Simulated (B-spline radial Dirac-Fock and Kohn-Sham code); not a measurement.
## Ionisation of each subshell: No¹⁰¹⁺

System: No¹⁰¹⁺, 1s1; nuclear rms radius 5.8989 fm (A = 259).

Model: ΔSCF Dirac-Fock with Breit, self-energy and vacuum polarisation, finite nucleus, configuration average. Program: a B-spline atomic structure program. Correlation and solid-state effects are left out. Energies are counted from the vacuum level.

All terms are in eV, carry their sign (relaxation lowers the binding energy) and add up to the binding energy; ⟨r⟩ is the mean radius of the orbital in the initial state.

```tsv
subshell	−ε (Koopmans)	relaxation	Breit	self-energy	vacuum polarisation	binding energy	⟨r⟩ (bohr)
K (1s)	169190.1	0.00	0.00	-548.83	161.89	168803.2	0.011
```

For the deepest level, K (1s), the Breit terms make up 0.000 % of the binding energy, QED -0.229 % and orbital relaxation 0.000 %.

Going to the tabulated ground configuration of the next ion removes an electron from K (1s), computed at 168803.2 eV. NIST lists 168804 ± 7 eV as the ionisation energy of this species (theoretical), +0.83 eV from the computed value, within the stated uncertainty.
